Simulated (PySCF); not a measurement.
**How methods differ on the ionisation energy of Rn²⁺**

Rn²⁺ [Xe] 4f14 5d10 6s2 6p4 (3P) → Rn³⁺ [Xe] 4f14 5d10 6s2 6p3 (4S), as a difference of total energies. Computed with PySCF 2.14 in aug-cc-pVDZ-PP with ECP60MDF (5s4p3d, 32 functions), with a scalar-relativistic core potential. Correlated levels: valence: 5s2 5p6 5d10 frozen. The calculations carry no spin-orbit coupling.

| method | ionisation energy (eV) |
| --- | --- |
| UHF | 27.435 |
| MP2 (valence) | 27.786 |
| SCS-MP2 (valence) | 27.794 |
| CCSD (valence) | 27.826 |
| CCSD(T) (valence) | 27.833 |
| CCSDT (valence) | 27.834 |

How much does correlation contribute at CCSD(T) (valence)?

27.833 − (27.435) = 0.398 eV, measured against UHF.

Spin-orbit coupling is strong in these open shells (close to jj coupling). The scalar numbers leave it out and a first-order estimate fails, so it can dominate the gap to the real levels.

Errors of the correlated levels include the incompleteness of this basis and the frozen core.

For comparison: 29.4 ± 1 eV (semi-empirical (NIST evaluation); NIST Atomic Spectra Database, ionization energies).
